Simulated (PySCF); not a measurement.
Mean polarisability (bohr³) of eight silicon and germanium compounds: PBE beside M06-2X, computed with PySCF for isolated molecules in the bases named; differences from unrounded values. The eight are the first of their class met in an unordered collection, after screening for sound electronic states; none was chosen by its value. Each molecule has one DFT geometry for both levels.

```csv
molecule,basis,M06-2X,PBE,difference
"C₂H₄BrFSi, SMILES C=C[SiH](F)Br",def2-TZVP,66.8,70.0,3.1
"C2H9FOSi2, SMILES [SiH2]([Si@@H](F)OC)C",def2-TZVP,80.5,85.3,4.9
"CH7ClOSi3, SMILES Cl[Si@@H]1OC[SiH2][SiH2]1",def2-TZVP,106.3,111.8,5.5
"Si(F)3(vinyl) (C₂H₃F₃Si), SMILES C=C[Si](F)(F)F",def2-TZVP,43.1,45.6,2.5
"BGeH5O2S, SMILES OB(O)[S][GeH3]",def2-TZVP,70.5,74.1,3.6
"C2H8F2Si2, SMILES FC(F)C([SiH3])[SiH3]",def2-TZVP,77.4,81.7,4.3
"C₃H₉FOSi, SMILES CC(C)(F)[SiH2]O",def2-TZVP,65.2,69.3,4.0
"C2H8FNSi, SMILES [SiH2]([C@@H](C)N)F",def2-TZVP,57.3,60.7,3.4
```

PBE lies below M06-2X in 0 and above it in 8 of the eight; the mean signed difference is 3.9 and the largest 5.5 bohr³.
